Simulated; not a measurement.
Reactions of `C[C]([AlH2])=CO`.

Isolated molecules relaxed with PBE0-D4/def2-TZVP; ΔE leaves out vibrations. CCSD(T)/CBS adds triple-zeta CCSD(T) − MP2 to the extrapolated MP2 energy (def2 sets, frozen cores). This one scheme is used for every species. Double bonds are as drawn, so ΔE can hold a change between cis and trans. Functionals use def2-TZVPP. Triplets are unrestricted, without spin–orbit coupling. Each species was taken in one conformer, which may not be the lowest.

```
                                                              reaction  PBE-D4 (kJ/mol)  ωB97M-V (kJ/mol)  CCSD(T)/CBS(def2) (kJ/mol)
           `C/[C]([AlH2])=C\O` + SiH₄ → `O/C=[C](\[AlH2])[SiH3]` + CH₄              -61               -60                         -60
                    `C/[C]([AlH2])=C\O` + H₂ → `O/C=[CH]\[AlH2]` + CH₄              -64               -68                         -65
           `C/[C]([AlH2])=C\O` + `N=CF` → `N=[C](F)[AlH2]` + `C/C=C/O`               25                23                          22
                  `C/[C]([AlH2])=C\O` + H₂S → `[AlH2][SH]` + `C/C=C/O`              -93               -95                         -97
`C/[C]([AlH2])=C\O` + `N[SiH2]CCl` → `CN[SiH2]CCl` + `O/C=[CH]\[AlH2]`               39                40                          43
                              `C/[C]([AlH2])=C\O` → `O[C]1([AlH2])CC1`               81                76                          81
             `C/[C]([AlH2])=C\O` + `CCCO` → `CCC[O][AlH2]` + `C/C=C/O`             -105              -115                        -116
          `C/[C]([AlH2])=C\O` + `OCBF` → `OC[BH][AlH2]` + `C/C(F)=C\O`              272               289                         291
                             `C/[C]([AlH2])=C\O` → `C[C]1(C)[O][AlH]1`              -24               -21                         -26
           `C/[C]([AlH2])=C\O` → `[CH2]` (triplet) + `O/C=[CH]\[AlH2]`              444               439                         438
```

Largest T1 diagnostic: 0.015, for `C[C]1(C)[O][AlH]1`.

Wall times of runs on species here (2 to 14 atoms): PBE-D4/def2-TZVPP single point (21 runs), 0.1 to 3.4 s each; B97M-V/def2-TZVPP single point (16 runs), 0.15 to 12 s each; PBE0-D4/def2-TZVP relaxation (21 runs), 0.15 s to 1.7 min each; PBE0-D4/def2-TZVP vibrational analysis (16 runs), 0.15 s to 4.1 min each. They ran on 2 to 4 threads of various AMD EPYC, Arm Neoverse and Intel Xeon processors (where recorded). Some hosts were shared, so the times are rough. The program was a development build.
